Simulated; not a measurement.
Correlation energies from several functionals, in hartree. Species: Mn [Ar] 3d5 4s2; Rg [Rn] 5f14 6d10 7s1; Ba+ [Xe] 6s1. Method: non-relativistic Kohn-Sham, LDA (Slater exchange, Perdew-Wang correlation), spin-polarised, spherical densities, point nucleus; computed with a radial shooting solver on a logarithmic mesh with Libxc functionals. Every spin shell is full or empty, so the densities are truly spherical. Functionals are evaluated on that one density, not self-consistently.

PW92: Mn -2.0528; Rg -12.087; Ba+ -5.3203
PZ: Mn -2.0421; Rg -12.103; Ba+ -5.3209
Wigner: Mn -1.2148; Rg -6.0215; Ba+ -2.9147
Chachiyo: Mn -2.0125; Rg -11.967; Ba+ -5.2529
PBE: Mn -1.0415; Rg -7.3482; Ba+ -2.9854
PBEsol: Mn -1.2048; Rg -8.1624; Ba+ -3.3753
LYP: Mn -1.0860; Rg -6.1987; Ba+ -2.8086
PW91: Mn -1.1370; Rg -7.8476; Ba+ -3.2250
revTPSS: Mn -1.0682; Rg -7.3920; Ba+ -3.0201
SCAN: Mn -1.0591; Rg -7.4040; Ba+ -2.9897
r2SCAN: Mn -1.0672; Rg -7.4024; Ba+ -3.0089
B95: Mn -1.2338; Rg -9.1893; Ba+ -3.6657
Tao-Mo: Mn -0.98199; Rg -7.2203; Ba+ -2.8879

Run times: 3 timed runs behind this took 0.24 to 0.54 s of wall time each, on one thread (processor not recorded).
